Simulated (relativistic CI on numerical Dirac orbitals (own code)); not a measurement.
Computed by Dirac-Coulomb-Breit CI, separate exchange-only KLI orbitals for each configuration, QED by a radiative potential, unscaled Slater integrals (own radial code, finite nucleus).

The strongest absorption lines from the ground level of an ion, among the configurations computed and to levels below about 1060 eV (vacuum wavelength in Å, gf): 20.720 (0.23), 21.000 (5.6), 21.793 (2.7), 22.939 (1.2), 23.110 (0.14), 23.670 (0.1), 23.824 (0.42), 24.099 (0.5).

Question: Which ion is it?
A. Fl⁷⁶⁺
B. Hs⁷⁰⁺
C. Fl⁷⁸⁺
D. Fl⁷⁴⁺

Answer: A. Fl⁷⁶⁺ has 38 electrons and the ground level 4s²4p⁶4d² ³F2; the strongest line goes to 4s²4p⁶4d4f ³G°3. The pattern of lines fixes the number of electrons, and along that sequence the line energies rise steadily with the charge (about as its square where n changes within one kind of shell, about linearly where n is kept but much faster in heavy ions where fine structure, which grows about as Z⁴, sets the gap, and irregularly where shells cross), which fixes Z. Configurations outside the model, such as inner-shell arrays, can give stronger lines. At this charge energies of transitions that change n are usually good to better than 1 %, and those within a shell (Δn = 0) to a few per cent.

LS names give the leading component of a level, which can be under half, so a name can repeat, a term be missing and a line seem to break the LS rules.

Time and hardware: the run behind this took 2.1 s on one thread of Arm Neoverse N1. The host was shared, so the time is rough.
